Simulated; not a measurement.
Q: All-electron atom: Bk51+ in [Kr] 4d10 (the NIST ground configuration). Method: non-relativistic Kohn-Sham, LB94 model potential, spin-polarised, spherical densities, point nucleus; relativity is left out, which matters for an element this heavy; computed with a radial shooting solver on a logarithmic mesh with Libxc functionals. Some entries of the table are withheld. Estimate them.

orbital  occ.  eigenvalue (hartree)  r(max) (bohr)
1s          2                   (1)            (2)
2s          2             -816.7527        0.05589
2p          6                   (3)        0.04321
3s          2             -276.2420         0.1498
3p          6             -265.6200         0.1402
3d         10             -245.8226         0.1090
4s          2             -127.4023            (4)
4p          6             -122.4253         0.3061
4d         10             -113.4206         0.2891

A: 
(1) 1s eigenvalue (hartree): -4221.722
(2) 1s r(max) (bohr): 0.01035
(3) 2p eigenvalue (hartree): -794.7615
(4) 4s r(max) (bohr): 0.3115

The run behind this took 0.19 s on one thread (processor not recorded).
